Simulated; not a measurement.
Consider the ligand exchange at a B–N bond: `BN(C)[SiH2]F` + `OB[SiH3]` → `BOB[SiH3]` + `CN[SiH2]F`.

Program: an electronic-structure code. Geometries: PBE0-D4/def2-TZVP. ΔE: electronic, gas phase. CCSD(T)/CBS adds triple-zeta CCSD(T) − MP2 to the extrapolated MP2 energy (def2 sets, frozen cores). Functionals use def2-TZVPP. Each species was taken in one conformer, which may not be the lowest.

```tsv
species	r2SCAN energy (Eh)
`BN(C)[SiH2]F`	-511.32163
`OB[SiH3]`	-392.55890
`BOB[SiH3]`	-418.01032
`CN[SiH2]F`	-485.85782
```

Task: Work out ΔE.

Result: ΔE = (-418.01032) + (-485.85782) − (-511.32163) − (-392.55890) = 0.01239 Eh = +0.34 eV. CCSD(T)/CBS gives +0.31 eV.

Largest T1 diagnostic among the species: 0.014.

From PBE to PBE0 (25 % exact exchange), in def2-TZVPP and without D4, ΔE moves by −0.05 eV. In def2-TZVPP, CCSD(T) changes the Hartree–Fock value by +0.28 eV (the triples alone add +0.04 eV) and MP2 changes it by +0.29 eV. The D4 term adds +0.05 eV with B3LYP and +0.02 eV with PBE0; it sums over pairs of atoms, weighted by their polarisabilities, and B3LYP, whose exchange is more repulsive, gets the larger term.

B3LYP here is the variant with VWN-RPA as its local correlation; programs differ in this.

Wall times of runs on species here (8 to 12 atoms): PBE0-D4/def2-TZVPP single point (4 runs), 1.9 to 3.2 s each on 2 to 4 threads; PBE0-D4/def2-TZVP vibrational analysis (3 runs), 57 s to 3.2 min each on 2 threads. They ran on AMD EPYC 7R13 or Arm Neoverse V1. The hosts were shared, and the program was a development build.
